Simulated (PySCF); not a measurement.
Finite-field polarisability of Co+ (cobalt, charge +1)

[Ar] 3d8, high-spin 3F determinant. Computed with PySCF 2.14 in x2c-TZVPPall with one added diffuse shell each of s, p, d, f type (7s6p5d3f1g, 80 functions), with scalar relativity by spin-free X2C-1e. Frozen: [Ar]. Energy changes in a uniform field (μhartree):

```csv
axis,F (au),HF,MP2,CCSD,CCSD(T)
x,0.0055,-101.643,-134.771,-125.592,-133.958
x,0.011,-406.769,-539.498,-502.734,-536.292
y,0.0055,-101.643,-134.771,-125.592,-133.958
y,0.011,-406.769,-539.498,-502.734,-536.292
z,0.0055,-101.643,-134.771,-125.592,-133.958
z,0.011,-406.769,-539.498,-502.734,-536.292
```

Problem. Derive α along x at CCSD(T) from the two fields.

Solution. With ΔE = −αF²/2 − γF⁴/24, α = −(16 ΔE(F) − ΔE(2F))/(6F²) = 8.854 bohr³.

Problem. And the mean polarisability at each level?

Solution. HF 6.719, MP2 8.908, CCSD 8.302, CCSD(T) 8.854 bohr³.
